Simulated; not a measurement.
**Which method gave which barrier?**

Saddle point of CH₅Cl₂NSi, singlet (CH₅Cl₂NSi ([CH3][Si]([NH2])([Cl])[Cl]) → SiNHCl₂ ([NH][Si]([Cl])[Cl]) + CH₄; bonds formed: C2–H4; bonds broken: Si1–C2, N3–H4), PBE0-D4/def2-TZVP structure:

```xyz
10
angstrom
Si -0.8252 0.4431 0.0135
C 1.1751 -0.2098 0.2391
N -1.2287 -0.9056 -0.7528
H 0.2511 -0.8336 -0.3642
Cl -0.6780 2.2784 -0.8923
Cl -1.2628 0.8750 1.9659
H 1.4139 0.8572 0.2925
H 1.3234 -0.6699 1.2127
H 1.8873 -0.6002 -0.4955
H -2.0562 -1.2346 -1.2188
```

Basis: def2-TZVPP, with def2-QZVPP for the basis limit; cores frozen in the correlated methods. Extrapolation: Hartree–Fock as exp(−7.88 √X), correlation as X^−2.97. Four methods, as single points on the PBE0-D4 structures, gave these electronic barriers from the start structure: 70.99, 81.16, 82.57, 101.62 kcal/mol.

Problem. The methods were, in alphabetical order, HF, MP2, PBE0-D4, SPW92. Which gave which? (A judgement: the text doesn't fix the answer.)

Solution. Computed: SPW92 70.99; PBE0-D4 81.16; MP2 82.57; HF 101.62 kcal/mol. For comparison, CCSD(T) at an estimated basis limit (MP2 extrapolated from triple and quadruple zeta, plus CCSD(T) − MP2 in triple zeta) gives 84.00 kcal/mol.

The T1 diagnostic stays at or below 0.014.

Labels in which every atom is bracketed show which atoms are joined, not bond orders.

For scale, one of the runs: CCSD(T)/def2-TZVPP, 258 basis functions, launched by `dft run in.yaml --threads 8 --pin off --events-out ev --progress --plain --max-ram 19148MiB`. Hardware: 8 CPU threads of an Arm Neoverse V1, shared host. Wall time 100 s; peak host memory 5.6 GiB.
